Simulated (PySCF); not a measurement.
Intended: cesium atom (Cs), doublet (core potentials on Cs), M062X/def2-SVP in PySCF.

Input for PySCF:
```python
from pyscf import gto, scf, dft

mol = gto.M(
    atom='''
Cs    0.000000    0.000000    0.000000
''',
    basis='def2-svp',
    ecp={'Cs': 'def2-svp'},
    charge=0,
    spin=1,
    verbose=4,
)

mf = dft.UKS(mol)
mf.xc = 'm062x'
mf.max_cycle = 4
mf.kernel()
```

Output, abridged:

```
number of shells = 10
number of NR pGTOs = 35
number of NR cGTOs = 24
basis = def2-svp
ecp = {'Cs': 'def2-svp'}

******** <class 'pyscf.dft.uks.UKS'> ********
method = UKS
initial guess = minao
damping factor = 0
level_shift factor = 0
DIIS = <class 'pyscf.scf.diis.CDIIS'>
diis_start_cycle = 1
diis_space = 8
diis_damp = 0
SCF conv_tol = 1e-09
SCF conv_tol_grad = None
SCF max_cycles = 4
direct_scf = True
direct_scf_tol = 1e-13
number electrons alpha = 5  beta = 4
XC library pyscf.dft.libxc version 7.1.2
    S. Lehtola, C. Steigemann, M. J. T. Oliveira, and M. A. L. Marques,  SoftwareX 7, 1–5 (2018)
XC functionals = m062x
    Y. Zhao and D. G. Truhlar,  Theor. Chem. Acc. 120, 215 (2008)
    Y. Zhao and D. G. Truhlar,  Theor. Chem. Acc. 120, 215 (2008)
radial grids:
    Treutler-Ahlrichs [JCP 102, 346 (1995); DOI:10.1063/1.469408] (M4) radial grids

becke partition: Becke, JCP 88, 2547 (1988); DOI:10.1063/1.454033
pruning grids: <function nwchem_prune>
grids dens level: 3
symmetrized grids: False
atomic radii adjust function: <function treutler_atomic_radii_adjust>
small_rho_cutoff = 0
Set gradient conv threshold to 3.16228e-05
tot grids = 23712
init E= -16.7636603403901

cycle= 1 E= -20.0577492200502  delta_E= -3.29  |g|= 0.144  |ddm|= 2.01
cycle= 2 E= -20.0740745668505  delta_E= -0.0163  |g|= 0.0341  |ddm|= 0.983
cycle= 3 E= -20.0750548092428  delta_E= -0.00098  |g|= 0.00264  |ddm|= 0.129
cycle= 4 E= -20.0750763716602  delta_E= -2.16e-05  |g|= 0.000473  |ddm|= 0.0533
SCF not converged.
SCF energy = -20.0750763716602 after 4 cycles  <S^2> = 0.75033638  2S+1 = 2.0003363
```

Q: Find the mistake and give the fix.

A: max_cycle is too small for the SCF. The run doesn't converge: `SCF not converged.`. Mend: leave the default of 50.
```diff
 mf.xc = 'm062x'
-mf.max_cycle = 4
 mf.kernel()
```
The mended run converges to -20.07508 Eh.
